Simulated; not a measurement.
The multiplicity was assumed; other spin states weren't computed. The geometry has D7h symmetry (within 0.05 Å) and had no frequency check at the DFT level, so a distortion to lower symmetry isn't ruled out.

Species: C14 (charge 0, multiplicity 1).

Calculation: B3LYP-D3(BJ)/def2-SVP. No frequencies were computed at this level.

Input:
```yaml
crystal:
  periodic: [false, false, false]
  atoms:
    - { symbol: C, position_ang: [2.873192, -0.005497, -0.002899] }
    - { symbol: C, position_ang: [2.590979, 1.241612, -0.005884] }
    - { symbol: C, position_ang: [1.795121, 2.242203, -0.007305] }
    - { symbol: C, position_ang: [0.644909, 2.800775, -0.007321] }
    - { symbol: C, position_ang: [-0.633683, 2.801008, -0.006273] }
    - { symbol: C, position_ang: [-1.787445, 2.250129, -0.004096] }
    - { symbol: C, position_ang: [-2.58595, 1.251438, -0.001051] }
    - { symbol: C, position_ang: [-2.872707, 0.005496, 0.002855] }
    - { symbol: C, position_ang: [-2.59108, -1.241728, 0.005927] }
    - { symbol: C, position_ang: [-1.795468, -2.242632, 0.007286] }
    - { symbol: C, position_ang: [-0.644563, -2.799515, 0.007308] }
    - { symbol: C, position_ang: [0.634005, -2.802281, 0.006344] }
    - { symbol: C, position_ang: [1.787022, -2.249661, 0.004123] }
    - { symbol: C, position_ang: [2.585868, -1.251347, 0.000986] }
basis:
  gaussian: { orbitals: def2-svp }
hamiltonian:
  xc: b3lyp
  dispersion: d3bj
relax:
  max_steps: 150
```

Output:

```
[...]
reference -14493.64756596 eV, -532.6317239018 hartree; 42, 42 occupied and 154, 154 virtual orbitals, 2310 factors
relax step   1: F+E_penalty+E_count = -14494.49802565 eV  Δ(F+E_penalty+E_count) = +0.000e0 eV  max|allowed force component| = 4.248e-1 eV/Å  Δτ_max = 0.0000 Å  (33 SCF iters, accepted)
these checks for a lower state are left out or cut short: starts, cluster_reference, orbital_swaps, neighbouring_geometries, increment
2310 factors; integrals over basis functions are off by at most 5.5e-4 eV
mean field -14493.73193740 eV, -532.6348244953 hartree, gradient 2.7e-5 eV, S^2 0.000000; 0 other end points of the search recorded, 0 dependent functions left out
reference -14493.73219628 eV, -532.6348340088 hartree; 42, 42 occupied and 154, 154 virtual orbitals, 2310 factors
relax step   2: F+E_penalty+E_count = -14494.57284413 eV  Δ(F+E_penalty+E_count) = -7.482e-2 eV  max|allowed force component| = 4.449e-2 eV/Å  Δτ_max = 0.0237 Å  (36 SCF iters, accepted)
these checks for a lower state are left out or cut short: starts, cluster_reference, orbital_swaps, neighbouring_geometries, increment
2310 factors; integrals over basis functions are off by at most 5.6e-4 eV
mean field -14493.73355885 eV, -532.6348840823 hartree, gradient 1.7e-5 eV, S^2 0.000000; 0 other end points of the search recorded, 0 dependent functions left out
reference -14493.73381792 eV, -532.6348936028 hartree; 42, 42 occupied and 154, 154 virtual orbitals, 2310 factors
relax step   3: F+E_penalty+E_count = -14494.57348633 eV  Δ(F+E_penalty+E_count) = -6.422e-4 eV  max|allowed force component| = 7.516e-3 eV/Å  Δτ_max = 0.0025 Å  (30 SCF iters, accepted)
these checks for a lower state are left out or cut short: starts, cluster_reference, orbital_swaps, neighbouring_geometries, increment
2310 factors; integrals over basis functions are off by at most 5.6e-4 eV
mean field evaluation 32: about -14493.6178 eV, gradient 3.1e-1 eV
mean field -14493.73357987 eV, -532.6348848546 hartree, gradient 1.2e-5 eV, S^2 0.000000; 0 other end points of the search recorded, 0 dependent functions left out
reference -14493.73383894 eV, -532.6348943753 hartree; 42, 42 occupied and 154, 154 virtual orbitals, 2310 factors
relax step   4: F+E_penalty+E_count = -14494.57348913 eV  Δ(F+E_penalty+E_count) = -2.798e-6 eV  max|allowed force component| = 7.078e-3 eV/Å  Δτ_max = 0.0001 Å  (26 SCF iters, accepted)
these checks for a lower state are left out or cut short: starts, cluster_reference, orbital_swaps, neighbouring_geometries, increment
2310 factors; integrals over basis functions are off by at most 5.6e-4 eV
mean field -14493.73385862 eV, -532.6348950985 hartree, gradient 1.3e-5 eV, S^2 0.000000; 0 other end points of the search recorded, 0 dependent functions left out
reference -14493.73411773 eV, -532.6349046207 hartree; 42, 42 occupied and 154, 154 virtual orbitals, 2310 factors
relax step   5: F+E_penalty+E_count = -14494.57354873 eV  Δ(F+E_penalty+E_count) = -5.960e-5 eV  max|allowed force component| = 2.486e-2 eV/Å  Δτ_max = 0.0020 Å  (39 SCF iters, accepted)
these checks for a lower state are left out or cut short: starts, cluster_reference, orbital_swaps, neighbouring_geometries, increment
2310 factors; integrals over basis functions are off by at most 5.6e-4 eV
mean field -14493.73412365 eV, -532.6349048384 hartree, gradient 2.4e-5 eV, S^2 0.000000; 0 other end points of the search recorded, 0 dependent functions left out
reference -14493.73438279 eV, -532.6349143616 hartree; 42, 42 occupied and 154, 154 virtual orbitals, 2310 factors
relax step   6: F+E_penalty+E_count = -14494.57368213 eV  Δ(F+E_penalty+E_count) = -1.334e-4 eV  max|allowed force component| = 4.345e-2 eV/Å  Δτ_max = 0.0017 Å  (38 SCF iters, accepted)
these checks for a lower state are left out or cut short: starts, cluster_reference, orbital_swaps, neighbouring_geometries, increment
2310 factors; integrals over basis functions are off by at most 5.6e-4 eV
mean field -14493.73469100 eV, -532.6349256879 hartree, gradient 1.3e-5 eV, S^2 0.000000; 0 other end points of the search recorded, 0 dependent functions left out
reference -14493.73495017 eV, -532.6349352125 hartree; 42, 42 occupied and 154, 154 virtual orbitals, 2310 factors
relax step   7: F+E_penalty+E_count = -14494.57403666 eV  Δ(F+E_penalty+E_count) = -3.545e-4 eV  max|allowed force component| = 7.301e-2 eV/Å  Δτ_max = 0.0027 Å  (39 SCF iters, accepted)
these checks for a lower state are left out or cut short: starts, cluster_reference, orbital_swaps, neighbouring_geometries, increment
2310 factors; integrals over basis functions are off by at most 5.6e-4 eV
mean field -14493.73583474 eV, -532.6349677198 hartree, gradient 2.6e-5 eV, S^2 0.000000; 0 other end points of the search recorded, 0 dependent functions left out
reference -14493.73609398 eV, -532.6349772468 hartree; 42, 42 occupied and 154, 154 virtual orbitals, 2310 factors
relax step   8: F+E_penalty+E_count = -14494.57487915 eV  Δ(F+E_penalty+E_count) = -8.425e-4 eV  max|allowed force component| = 1.153e-1 eV/Å  Δτ_max = 0.0040 Å  (38 SCF iters, accepted)
these checks for a lower state are left out or cut short: starts, cluster_reference, orbital_swaps, neighbouring_geometries, increment
2310 factors; integrals over basis functions are off by at most 5.6e-4 eV
mean field evaluation 64: about -14493.6183 eV, gradient 1.6e0 eV
mean field -14493.73776510 eV, -532.6350386592 hartree, gradient 1.9e-5 eV, S^2 0.000000; 0 other end points of the search recorded, 0 dependent functions left out
reference -14493.73802441 eV, -532.6350481886 hartree; 42, 42 occupied and 154, 154 virtual orbitals, 2310 factors
relax step   9: F+E_penalty+E_count = -14494.57649348 eV  Δ(F+E_penalty+E_count) = -1.614e-3 eV  max|allowed force component| = 1.614e-1 eV/Å  Δτ_max = 0.0049 Å  (39 SCF iters, accepted)
these checks for a lower state are left out or cut short: starts, cluster_reference, orbital_swaps, neighbouring_geometries, increment
2310 factors; integrals over basis functions are off by at most 5.7e-4 eV
mean field -14493.74027537 eV, -532.6351309100 hartree, gradient 2.0e-5 eV, S^2 0.000000; 0 other end points of the search recorded, 0 dependent functions left out
reference -14493.74053472 eV, -532.6351404408 hartree; 42, 42 occupied and 154, 154 virtual orbitals, 2310 factors
relax step  10: F+E_penalty+E_count = -14494.57886365 eV  Δ(F+E_penalty+E_count) = -2.370e-3 eV  max|allowed force component| = 1.926e-1 eV/Å  Δτ_max = 0.0043 Å  (39 SCF iters, accepted)
these checks for a lower state are left out or cut short: starts, cluster_reference, orbital_swaps, neighbouring_geometries, increment
2310 factors; integrals over basis functions are off by at most 5.7e-4 eV
mean field -14493.74301448 eV, -532.6352315703 hartree, gradient 1.7e-5 eV, S^2 0.000000; 0 other end points of the search recorded, 0 dependent functions left out
reference -14493.74327383 eV, -532.6352411012 hartree; 42, 42 occupied and 154, 154 virtual orbitals, 2310 factors
relax step  11: F+E_penalty+E_count = -14494.58167393 eV  Δ(F+E_penalty+E_count) = -2.810e-3 eV  max|allowed force component| = 2.046e-1 eV/Å  Δτ_max = 0.0029 Å  (39 SCF iters, accepted)
these checks for a lower state are left out or cut short: starts, cluster_reference, orbital_swaps, neighbouring_geometries, increment
2310 factors; integrals over basis functions are off by at most 5.7e-4 eV
mean field -14493.74578484 eV, -532.6353333792 hartree, gradient 1.6e-5 eV, S^2 0.000000; 0 other end points of the search recorded, 0 dependent functions left out
reference -14493.74604418 eV, -532.6353429096 hartree; 42, 42 occupied and 154, 154 virtual orbitals, 2310 factors
relax step  12: F+E_penalty+E_count = -14494.58457270 eV  Δ(F+E_penalty+E_count) = -2.899e-3 eV  max|allowed force component| = 2.075e-1 eV/Å  Δτ_max = 0.0026 Å  (39 SCF iters, accepted)
these checks for a lower state are left out or cut short: starts, cluster_reference, orbital_swaps, neighbouring_geometries, increment
2310 factors; integrals over basis functions are off by at most 6.4e-4 eV
mean field evaluation 96: about -14493.5447 eV, gradient 2.4e-3 eV
mean field -14493.54473418 eV, -532.6279449037 hartree, gradient 1.3e-5 eV, S^2 0.000000; 0 other end points of the search recorded, 0 dependent functions left out
reference -14493.54499236 eV, -532.6279543914 hartree; 42, 42 occupied and 154, 154 virtual orbitals, 2310 factors
relax step  13: F+E_penalty+E_count = -14494.39184539 eV  Δ(F+E_penalty+E_count) = +1.927e-1 eV  max|allowed force component| = 6.965e-1 eV/Å  Δτ_max = 0.1318 Å  (41 SCF iters, rejected (line search))
these checks for a lower state are left out or cut short: starts, cluster_reference, orbital_swaps, neighbouring_geometries, increment
2310 factors; integrals over basis functions are off by at most 5.6e-4 eV
mean field -14493.76203884 eV, -532.6359307028 hartree, gradient 1.4e-5 eV, S^2 0.000000; 0 other end points of the search recorded, 0 dependent functions left out
reference -14493.76229795 eV, -532.6359402249 hartree; 42, 42 occupied and 154, 154 virtual orbitals, 2310 factors
relax step  14: F+E_penalty+E_count = -14494.60310858 eV  Δ(F+E_penalty+E_count) = -1.854e-2 eV  max|allowed force component| = 7.510e-2 eV/Å  Δτ_max = 0.0270 Å  (38 SCF iters, accepted)
these checks for a lower state are left out or cut short: starts, cluster_reference, orbital_swaps, neighbouring_geometries, increment
2310 factors; integrals over basis functions are off by at most 5.7e-4 eV
mean field -14493.76413056 eV, -532.6360075719 hartree, gradient 1.1e-5 eV, S^2 0.000000; 0 other end points of the search recorded, 0 dependent functions left out
reference -14493.76438996 eV, -532.6360171045 hartree; 42, 42 occupied and 154, 154 virtual orbitals, 2310 factors
relax step  15: F+E_penalty+E_count = -14494.60498237 eV  Δ(F+E_penalty+E_count) = -1.874e-3 eV  max|allowed force component| = 6.131e-2 eV/Å  Δτ_max = 0.0193 Å  (37 SCF iters, accepted)
these checks for a lower state are left out or cut short: starts, cluster_reference, orbital_swaps, neighbouring_geometries, increment
2310 factors; integrals over basis functions are off by at most 5.7e-4 eV
mean field -14493.76340692 eV, -532.6359809786 hartree, gradient 1.7e-5 eV, S^2 0.000000; 0 other end points of the search recorded, 0 dependent functions left out
reference -14493.76366611 eV, -532.6359905038 hartree; 42, 42 occupied and 154, 154 virtual orbitals, 2310 factors
relax step  16: F+E_penalty+E_count = -14494.60532659 eV  Δ(F+E_penalty+E_count) = -3.442e-4 eV  max|allowed force component| = 3.166e-2 eV/Å  Δτ_max = 0.0228 Å  (37 SCF iters, accepted)
these checks for a lower state are left out or cut short: starts, cluster_reference, orbital_swaps, neighbouring_geometries, increment
2310 factors; integrals over basis functions are off by at most 5.7e-4 eV
mean field -14493.76443454 eV, -532.6360187431 hartree, gradient 2.2e-5 eV, S^2 0.000000; 0 other end points of the search recorded, 0 dependent functions left out
reference -14493.76469376 eV, -532.6360282691 hartree; 42, 42 occupied and 154, 154 virtual orbitals, 2310 factors
relax step  17: F+E_penalty+E_count = -14494.60582973 eV  Δ(F+E_penalty+E_count) = -5.031e-4 eV  max|allowed force component| = 9.320e-3 eV/Å  Δτ_max = 0.0121 Å  (39 SCF iters, accepted)
these checks for a lower state are left out or cut short: starts, cluster_reference, orbital_swaps, neighbouring_geometries, increment
2310 factors; integrals over basis functions are off by at most 5.7e-4 eV
mean field evaluation 128: about -14493.6474 eV, gradient 9.7e-1 eV
mean field -14493.76428332 eV, -532.6360131857 hartree, gradient 1.5e-5 eV, S^2 0.000000; 0 other end points of the search recorded, 0 dependent functions left out
reference -14493.76454253 eV, -532.6360227114 hartree; 42, 42 occupied and 154, 154 virtual orbitals, 2310 factors
relax step  18: F+E_penalty+E_count = -14494.60589712 eV  Δ(F+E_penalty+E_count) = -6.739e-5 eV  max|allowed force component| = 5.963e-3 eV/Å  Δτ_max = 0.0033 Å  (41 SCF iters, accepted)
2310 factors; integrals over basis functions are off by at most 5.7e-4 eV
mean field -14493.76428332 eV, -532.6360131857 hartree, gradient 1.5e-5 eV, S^2 0.000000; 1 other end points of the search recorded, 0 dependent functions left out
reference -14493.76454253 eV, -532.6360227114 hartree; 42, 42 occupied and 154, 154 virtual orbitals, 2310 factors
Total energy: -14494.60615633 eV, -532.6669514480 hartree
Atom 0 at     2.856427    -0.005430    -0.002595 Å, force     0.004321    -0.002560    -0.000357 eV/Å
Atom 1 at     2.644680     1.267461    -0.004773 Å, force     0.001187     0.005963    -0.002402 eV/Å
Atom 2 at     1.785247     2.230089    -0.006727 Å, force     0.004617     0.001276     0.000490 eV/Å
Atom 3 at     0.658091     2.858332    -0.007784 Å, force    -0.000947     0.003477     0.000841 eV/Å
Atom 4 at    -0.630350     2.786554    -0.006695 Å, force    -0.002393     0.002369    -0.000320 eV/Å
Atom 5 at    -1.824230     2.296691    -0.004539 Å, force     0.001908     0.005595     0.000506 eV/Å
Atom 6 at    -2.571104     1.244421    -0.000987 Å, force    -0.005599    -0.002177    -0.000845 eV/Å
Atom 7 at    -2.932498     0.005605     0.002618 Å, force    -0.002965     0.001811     0.000904 eV/Å
Atom 8 at    -2.575875    -1.234558     0.005866 Å, force    -0.003475    -0.001338     0.000429 eV/Å
Atom 9 at    -1.832973    -2.289684     0.008228 Å, force     0.001309    -0.004585    -0.001381 eV/Å
Atom 10 at    -0.640995    -2.784184     0.007963 Å, force    -0.001678    -0.001484     0.000010 eV/Å
Atom 11 at     0.647187    -2.860832     0.006318 Å, force    -0.000766    -0.002909     0.000318 eV/Å
Atom 12 at     1.776776    -2.236927     0.003270 Å, force     0.002617    -0.001786    -0.000799 eV/Å
Atom 13 at     2.639816    -1.277540    -0.000162 Å, force     0.001864    -0.003651     0.002607 eV/Å
Dipole moment:     0.000028     0.000024     0.000013 e Å
```

Cost: very roughly 7 core-minutes.
